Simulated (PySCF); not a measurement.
# Bonding in `S=[P@]1(C2CC2)C=CCC1`

C7H11PS.
SMILES with atom numbers: `[S:1]=[P@:2]1([CH:3]2[CH2:4][CH2:5]2)[CH:6]=[CH:7][CH2:8][CH2:9]1` (hydrogens: H10 on C3; H11, H12 on C4; H13, H14 on C5; H15 on C6; H16 on C7; H17, H18 on C8; H19, H20 on C9)

Geometry (GFN2-xTB, Å), atoms numbered from 1 in this order:
```xyz
20
C7H11PS angstrom
S     -0.8710    0.3791    2.5403
P     -0.0433    0.0315    0.8246
C     -1.2056   -0.3331   -0.5401
C     -2.5359   -0.9186   -0.1654
C     -2.4530    0.5033   -0.6003
C      1.2283   -1.2583    0.7332
C      2.3373   -0.8172    0.1544
C      2.3400    0.5817   -0.3842
C      1.1214    1.3212    0.1766
H     -0.7367   -0.6458   -1.4659
H     -2.9774   -1.6489   -0.8263
H     -2.7146   -1.1018    0.8857
H     -2.5796    1.2611    0.1611
H     -2.8331    0.7822   -1.5718
H      1.0919   -2.2346    1.1685
H      3.2250   -1.4187    0.0230
H      3.2700    1.0886   -0.1168
H      2.3015    0.5359   -1.4766
H      0.6322    1.9626   -0.5575
H      1.3976    1.9405    1.0346
```

Bond orders from the PBE0/pcSseg-1 density (PySCF). The structure is a single GFN2-xTB conformer in the gas phase; no vibrational or solvent corrections.

Question: Where do the orders between heavy atoms depart from those drawn in the SMILES?

Answer: The largest departure is 0.259, at S1–P2 (drawn double, 1.741). Drawn single, order below 0.88: P2–C3 (0.862).

Question: Give the Mayer order of every bond between heavy atoms, beside its length.

Answer: 
```tsv
bond	drawn as	length (Å)	Mayer order
S1–P2	double	1.936	1.741
P2–C3	single	1.829	0.862
C3–C4	single	1.501	0.943
C4–C5	single	1.489	0.981
P2–C6	single	1.813	0.904
C6–C7	double	1.326	1.848
C7–C8	single	1.499	1.031
C8–C9	single	1.532	1.008
C9–P2	single	1.855	0.909
C5–C3	single	1.503	0.932
```

Bonds between the same two heavy elements. C–P: lowest P2–C3 (0.862, 1.829 Å), highest C9–P2 (0.909, 1.855 Å); in 1 of the 3 pairs the longer bond (by over 0.003 Å) has the higher order (by 0.02 or more). C–C: lowest C5–C3 (0.932, 1.503 Å), highest C6–C7 (1.848, 1.326 Å); in 4 of the 15 pairs the longer bond (by over 0.003 Å) has the higher order (by 0.02 or more).

Question: And the bonds to hydrogen?

Answer: C–H: 0.93 to 0.97 (11 bonds).

Question: Sum the orders of all bonds at each heavy atom with more than one neighbour and set the sums beside the valence in the SMILES.

Answer: P2 4.416 (drawn 5), C3 3.666 (drawn 4), C4 3.814 (drawn 4), C5 3.809 (drawn 4), C6 3.716 (drawn 4), C7 3.845 (drawn 4), C8 3.914 (drawn 4), C9 3.794 (drawn 4). Orders between atoms that aren't bonded are not in these sums.

The Mayer order sums products of elements of PS (density times overlap matrix) between the two atoms' basis functions, so it depends on the basis set.

Timing: the PBE0/pcSseg-1 NMR shielding run behind this (20 atoms in its input) took 64 s on one thread of Arm Neoverse V1, with a peak memory of 1.1 GiB. The host was shared with other jobs, which can slow a run.
